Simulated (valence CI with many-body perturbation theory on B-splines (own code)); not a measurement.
**Rg⁹⁸⁺: E2, M1, M2 decay**

Calculated by configuration interaction combined with many-body perturbation theory (CI+MBPT): three valence electrons over a frozen Dirac-Fock core [Ne], a basis of 11 s, 11 p, 10 d, 8 f, 5 g, 2 h functions for each j, with the one-electron correlation potential Σ1 (screened to all orders), the two-electron term Σ2, the three-electron term Σ3, Breit, model QED; selected single and double excitations, second order for the rest, scaled by the run's own slope (own B-spline code, finite nucleus).

The last digits are not significant, and no measured levels were compared; by estimate large intervals hold to a few tenths of a per cent, small ones and those within an open d or f shell to about a per cent. The start configuration was taken from a lighter ion of the sequence.

Lines 1 to 46 of 46 in falling wavelength, among levels below 11311 eV, chosen from the decays that carry over 1 % of a level's rate. Wavelengths and rates use the calculated energies. Electric multipoles are in the length gauge, E1 and E2 with the static RPA response of the core. Weak lines are less certain than strong ones. Lines between different terms over intervals too small for the method are left out, as are lines whose strength nearly cancels. The highest levels of a list are the least certain.

Levels are named by their leading jj configuration (3d3/2^4 stands for four electrons in 3d with j = 3/2), which in mixed levels can hold well under half, so a name can repeat and another be missing. Letters in brackets count levels of one name in rising energy.

| λ vac (nm) | Upper | Lower | Type | A (s⁻¹) | Branch % |
| --- | --- | --- | --- | --- | --- |
| 0.4433 | (3s 3p3/2 3d5/2) J=9/2 | (3s 3p1/2 3d5/2) J=5/2 [b] | E2 | 1.19e+09 | 1.0 |
| 0.4404 | (3s 3p3/2 3d5/2) J=9/2 | (3s 3p1/2 3d5/2) J=7/2 | M1 | 9.23e+10 | 80.5 |
| 0.4404 | (3s 3p3/2 3d5/2) J=9/2 | (3s 3p1/2 3d5/2) J=7/2 | E2 | 6.65e+09 | 5.8 |
| 0.4400 | (3s 3p1/2 3p3/2) J=3/2 [a] | (3s 3p1/2^2) J=1/2 | M1 | 9.60e+10 | 7.1 |
| 0.4362 | (3s 3p3/2 3d5/2) J=9/2 | (3s 3p1/2 3d5/2) J=5/2 [a] | E2 | 1.27e+10 | 11.1 |
| 0.4351 | (3s 3p1/2 3p3/2) J=5/2 | (3s 3p1/2^2) J=1/2 | E2 | 1.70e+10 | 29.2 |
| 0.4311 | (3s^2 3p3/2) J=3/2 | (3s^2 3p1/2) J=1/2 | M1 | 9.23e+10 | 46.9 |
| 0.4311 | (3s^2 3p3/2) J=3/2 | (3s^2 3p1/2) J=1/2 | E2 | 2.07e+10 | 10.5 |
| 0.4291 | (3s 3p3/2 3d5/2) J=1/2 | (3s 3p1/2 3d5/2) J=3/2 | M1 | 9.36e+10 | 1.5 |
| 0.3905 | (3s 3p1/2 3p3/2) J=5/2 | (3s^2 3p1/2) J=1/2 | M2 | 7.75e+08 | 1.3 |
| 0.3550 | (3s 3p1/2 3d3/2) J=3/2 [a] | (3s^2 3p1/2) J=1/2 | E2 | 9.15e+09 | 4.0 |
| 0.3515 | (3s 3p1/2 3d3/2) J=5/2 | (3s^2 3p1/2) J=1/2 | E2 | 3.77e+10 | 36.5 |
| 0.3513 | (3p1/2 3d3/2 3d5/2) J=9/2 | (3s 3p1/2 3d5/2) J=5/2 [b] | E2 | 2.87e+10 | 1.0 |
| 0.3484 | (3p1/2^2 3d3/2) J=3/2 | (3s 3p1/2^2) J=1/2 | E2 | 5.72e+10 | 13.0 |
| 0.3468 | (3p1/2 3d3/2 3d5/2) J=1/2 | (3s 3p1/2 3d5/2) J=5/2 [a] | E2 | 4.26e+10 | 1.3 |
| 0.3049 | (3p1/2 3d5/2^2) J=7/2 | (3s 3p1/2 3d5/2) J=3/2 | E2 | 6.92e+10 | 1.2 |
| 0.3046 | (3s 3p3/2 3d5/2) J=7/2 [a] | (3s^2 3p3/2) J=3/2 | E2 | 7.31e+10 | 1.1 |
| 0.3040 | (3s 3d5/2^2) J=5/2 | (3s^2 3d5/2) J=5/2 | E2 | 7.20e+10 | 1.0 |
| 0.3039 | (3p1/2 3d3/2 3d5/2) J=7/2 [a] | (3s 3p1/2 3d3/2) J=5/2 | E2 | 7.53e+10 | 2.2 |
| 0.3038 | (3p1/2 3d5/2^2) J=9/2 | (3s 3p1/2 3d5/2) J=5/2 [b] | E2 | 8.77e+10 | 1.7 |
| 0.3033 | (3p1/2 3d5/2^2) J=3/2 | (3s 3p1/2 3d5/2) J=3/2 | E2 | 1.29e+11 | 2.0 |
| 0.3029 | (3s 3d5/2^2) J=7/2 | (3s^2 3d5/2) J=5/2 | E2 | 2.39e+11 | 2.9 |
| 0.3026 | (3p1/2 3d5/2^2) J=5/2 | (3s 3p1/2 3d5/2) J=5/2 [b] | E2 | 1.55e+11 | 2.6 |
| 0.3025 | (3p1/2 3d5/2^2) J=9/2 | (3s 3p1/2 3d5/2) J=7/2 | E2 | 1.43e+11 | 2.8 |
| 0.3024 | (3s 3p1/2 3d5/2) J=5/2 [b] | (3s^2 3p1/2) J=1/2 | E2 | 1.34e+11 | 4.6 |
| 0.3022 | (3p1/2 3d3/2 3d5/2) J=9/2 | (3s 3p1/2 3d3/2) J=5/2 | E2 | 1.10e+11 | 3.9 |
| 0.3022 | (3s 3d5/2^2) J=3/2 | (3s^2 3d5/2) J=5/2 | E2 | 1.99e+11 | 2.3 |
| 0.3021 | (3s 3p1/2 3d5/2) J=3/2 | (3s^2 3p1/2) J=1/2 | E2 | 1.46e+11 | 2.7 |
| 0.3013 | (3p1/2 3d3/2 3d5/2) J=7/2 [a] | (3s 3p1/2 3d3/2) J=3/2 [a] | E2 | 3.58e+10 | 1.1 |
| 0.3013 | (3p1/2^2 3d5/2) J=5/2 | (3s 3p1/2^2) J=1/2 | E2 | 1.16e+11 | 3.9 |
| 0.3012 | (3p1/2 3d5/2^2) J=7/2 | (3s 3p1/2 3d5/2) J=5/2 [a] | E2 | 1.44e+11 | 2.5 |
| 0.3011 | (3s 3p3/2 3d5/2) J=1/2 | (3s^2 3p3/2) J=3/2 | E2 | 1.45e+11 | 2.3 |
| 0.3001 | (3p1/2 3d3/2 3d5/2) J=3/2 [a] | (3s 3p1/2 3d3/2) J=3/2 [a] | E2 | 9.05e+10 | 1.9 |
| 0.3000 | (3s 3d5/2^2) J=1/2 | (3s^2 3d5/2) J=5/2 | E2 | 1.28e+11 | 1.5 |
| 0.2998 | (3p1/2 3d5/2^2) J=1/2 | (3s 3p1/2 3d5/2) J=3/2 | E2 | 9.91e+10 | 1.3 |
| 0.2997 | (3p1/2 3d5/2^2) J=3/2 | (3s 3p1/2 3d5/2) J=5/2 [a] | E2 | 7.19e+10 | 1.1 |
| 0.2996 | (3p1/2 3d3/2 3d5/2) J=1/2 | (3s 3p1/2 3d3/2) J=3/2 [a] | E2 | 1.02e+11 | 3.0 |
| 0.2996 | (3p1/2 3d5/2^2) J=1/2 | (3s 3p1/2 3d5/2) J=5/2 [b] | E2 | 1.34e+11 | 1.8 |
| 0.2033 | (3s^2 4p1/2) J=1/2 | (3s^2 3p3/2) J=3/2 | E2 | 2.46e+12 | 1.4 |
| 0.1708 | (3s^2 4p3/2) J=3/2 | (3s^2 3p3/2) J=3/2 | E2 | 1.51e+12 | 1.5 |
| 0.1224 | (3s^2 4p3/2) J=3/2 | (3s^2 3p1/2) J=1/2 | E2 | 1.46e+12 | 1.4 |
| 0.1176 | (3s 3p1/2 4d3/2) J=3/2 [a] | (3s^2 3p1/2) J=1/2 | E2 | 3.27e+12 | 1.1 |
| 0.1175 | (3s 3p1/2 4f5/2) J=3/2 | (3s 3p1/2^2) J=1/2 | E2 | 2.59e+13 | 2.0 |
| 0.1174 | (3s 3p1/2 4f5/2) J=5/2 [b] | (3s 3p1/2^2) J=1/2 | E2 | 1.52e+13 | 1.0 |
| 0.1173 | (3s 3p1/2 4d3/2) J=5/2 | (3s^2 3p1/2) J=1/2 | E2 | 1.73e+13 | 3.3 |
| 0.1146 | (3s 3p1/2 4d5/2) J=3/2 | (3s^2 3p1/2) J=1/2 | E2 | 6.02e+12 | 1.1 |

Time and hardware: the run behind this needed 76 s of wall time on one thread of Arm Neoverse V1. The host was shared with other jobs.
